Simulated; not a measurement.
Gas-phase electronic energies from the program, PBE0-D4/def2-TZVP geometries. CCSD(T)/CBS is the MP2 limit (def2-TZVPP, def2-QZVPP) plus CCSD(T) − MP2 in def2-TZVPP, frozen cores. This one scheme is used for every species, atoms too. Functionals use def2-TZVPP. Open shells (•) are unrestricted, without spin–orbit coupling. Spin–orbit coupling would lower the free atoms: a little for C, O, Si; clearly for Ge. Bonds to Ge are less sure, by a few kJ/mol each and by 10 to 20 or more in all where they break to atoms, as the def2 sets lack core-valence functions. Scalar relativity is left out up to krypton. Each species was taken in one conformer, which may not be the lowest.

`CO[SiH2][GeH3]` → C• + Ge• + 8 H• + O• + Si•  (atomization)

```tsv
level	ΔE (kcal/mol)
B97M-V	934.8
BHLYP-D4	909.8
ωB97X-V	934.8
BHLYP	902.6
MP2/def2-SVP	871.5
CCSD/def2-SVP	866.5
SCS-MP2/def2-TZVPP	915.9
MP2/CBS(def2)	932.4
```

Q: What does CCSD(T)/CBS give? (Estimate.)

A: the program gave: +932.7 kcal/mol. The listed levels differ from it by 2.1, -22.9, 2.1, -30.1, -61.2, -66.2, -16.8, -0.3 kcal/mol.

Largest T1 diagnostic among the species: 0.012.

The D4 term adds +9.0 kcal/mol with B3LYP and +4.7 kcal/mol with PBE0; it sums over pairs of atoms, weighted by their polarisabilities, and B3LYP, whose exchange is more repulsive, gets the larger term. Leaving LDA and LC-ωPBE aside and taking each functional with its dispersion term where it has one, the values spread over 25.0 kcal/mol, from BHLYP-D4 to B97M-V. LDA lies +123.2 kcal/mol from PBE without D4, its usual overbinding. At CCSD(T), def2-SVP lies −59.2 kcal/mol from the extrapolated value and def2-TZVPP −21.2 kcal/mol: correlation converges slowly with the basis, and small sets miss more of it in the bonded molecule than in its fragments.

B3LYP here is the variant with VWN-RPA as its local correlation; programs differ in this.

For atomizations the MP2-based limit and the directly extrapolated one differ by several kJ/mol either way, and by 10 to 25 for some Ge, Se and Sn compounds, so smaller differences from it don't rank the levels.

Wall times of runs on species here (12 atoms): LC-wPBE/def2-TZVPP single point, 3 s; BHLYP-D4/def2-TZVPP single point, 3.8 s; wB97X-V/def2-TZVPP single point, 9.5 s; B97M-V/def2-TZVPP single point, 11 s; PBE0-D4/def2-TZVP relaxation, 44 s; CCSD(T)/def2-TZVPP single point, 3.8 min. They ran on 4 threads of Arm Neoverse V1. The hosts were shared, and the program was a development build.
